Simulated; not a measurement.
Species: the iron ion Fe18+. Configuration: [He] 2s2 2p4.

Method: Dirac Kohn-Sham, PBE, spin-unpolarised, spherical densities, finite nucleus; open shells fill j = l - 1/2 first; Fermi nuclear charge, rms radius 3.7377 fm; computed with a radial shooting solver on a logarithmic mesh with Libxc functionals.

Energy parts (eV):
| part | energy |
|---|---|
| total | -28626.143 |
| kinetic | 29107.643 |
| electron-nucleus | -61359.882 |
| Hartree | 4547.246 |
| exchange-correlation | -921.150 |

Orbitals (lengths in bohr, moments of r in powers of bohr; <r^-3> diverges for s and p1/2; r(max) is where P^2 peaks):
| orbital | occ. | eigenvalue (eV) | r(max) | <r^-3> |
|---|---|---|---|---|
| 1s1/2 | 2 | -7812.189 | 0.03823 | - |
| 2s1/2 | 2 | -1519.758 | 0.2167 | - |
| 2p1/2 | 2 | -1427.136 | 0.1717 | - |
| 2p3/2 | 2 | -1413.037 | 0.1740 | 524.6 |

The highest occupied level is 2p3/2 at -1413.0 eV. The density falls to 0.001 e/bohr^3 at r = 0.84 bohr. For comparison, the ionisation energy in NIST's Atomic Spectra Database is 1460 eV (semi-empirical). In exact Kohn-Sham theory the highest level is minus the ionisation energy, but local and semilocal functionals leave it too shallow, through self-interaction and a potential that decays too fast; potentials with the right tail come closer. The electron density at the nucleus is 1.507e+04 e/bohr^3. Summed over all electrons, <r^2> = 0.4005 bohr^2, which gives a Langevin (diamagnetic) susceptibility term of -0.317 x 10^-6 cm^3/mol.

Beside tabulated values, note that spin-unpolarised runs miss the spin-polarisation part of the exchange energy of open shells.

Time and hardware: the calculation behind this took 0.04 s (wall time) on one thread (processor not recorded).
